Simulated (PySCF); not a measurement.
These are TPSSh-D3(BJ)/def2-TZVP // BP86-D3(BJ)/def2-SVP (PySCF 2.14.0) values and carry that method's errors. Isolated molecules, 0 K electronic values unless said otherwise. One relaxed conformer stands for a flexible species; it need not be the lowest. 

Reference species: [Ti(OCH3)4] (neutral, multiplicity 1).

The HOMO–LUMO gap is 5.37 eV and the charge on the central atom (meta-Löwdin) is 1.38 e. The HOMO is -6.71 eV.

Changed species: [Ti(OCH3)2(SH)2] (2 of 4 OCH3 replaced by SH; the reference has 0 of 4 OCH3 replaced by SH).

**Question.** Give the shifts of the HOMO–LUMO gap, charge on the central atom (meta-Löwdin) and HOMO.

**Answer.** the HOMO–LUMO gap drops by 1.44 eV, to 3.93 eV; the charge on the central atom (meta-Löwdin) decreases by 0.19 e, to 1.19 e; the HOMO rises by 0.38 eV, to -6.33 eV.
